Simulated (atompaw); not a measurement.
# Scattering properties, PAW (atompaw) potential for cadmium

atompaw 4.2.0.5 input, output lines left out:

```
Cd 48
GGA-PBE scalarrelativistic loggrid 1500 logderivrange -8 5 326
5 5 4 0 0 0
5 0 1
5 1 0
0 0 0
c
c
c
c
v
c
c
v
v
c
v
2
2.20 1.90 1.85 1.85
y
0.7
n
n
y
0.55
n
custom rrkj vanderbiltortho sinc
bessel
2.20
2.20
1.35
1.50
2.20
1.95
```

The phase is arctan(r·u′/u) with u = r·R(r), unwrapped; energies in Ry, scanned from -8 to 5 Ry. A pole is an energy at which the radial function vanishes at the test radius. The pseudo phase is shifted by a multiple of π to meet the all-electron one at the reference energy, and phase errors are pseudo minus all-electron; the curves can meet again beyond the range given. Levels narrower than the energy grid can be missing from the lists of poles.

Q: For each channel, where are the poles, and over which energies does the pseudopotential scatter like the atom?

A:

| channel | radius (bohr) | reference energy (Ry) | poles, all-electron | poles, pseudo | unbroken range about the reference energy with phases within 0.05 rad | phase error 1 Ry above the reference energy (rad) |
| --- | --- | --- | --- | --- | --- | --- |
| s | 2.21 | -0.96 | 2.65 | 2.63 | below 4.4 | -0.000 |
| p | 2.21 | -0.54 | -5.50, 4.28 | -5.50, 4.33 | the whole range | +0.001 |
| d | 2.21 | -1.51 | -1.12 | -1.12 | below 2.3 | +0.000 |

Phases in the p channel:

```csv
E (Ry),all-electron,pseudo
-8.00,1.388,1.388
-7.52,1.379,1.379
-7.04,1.366,1.366
-6.56,1.347,1.347
-6.08,1.303,1.304
-5.60,-1.125,-1.125
-5.12,-1.734,-1.734
-4.64,-1.775,-1.775
-4.16,-1.801,-1.801
-3.68,-1.826,-1.825
-3.20,-1.853,-1.853
-2.72,-1.887,-1.887
-2.24,-1.931,-1.931
-1.76,-1.992,-1.992
-1.28,-2.086,-2.086
-0.80,-2.242,-2.242
-0.32,-2.541,-2.541
0.16,-3.117,-3.117
0.64,-3.790,-3.789
1.12,-4.184,-4.183
1.60,-4.384,-4.383
2.08,-4.498,-4.497
2.56,-4.572,-4.570
3.04,-4.624,-4.622
3.52,-4.663,-4.662
4.00,-4.696,-4.694
4.48,-4.723,-4.721
4.96,-4.748,-4.745
```

The atompaw run behind this took 2.2 s of wall time on one thread (processor not recorded).
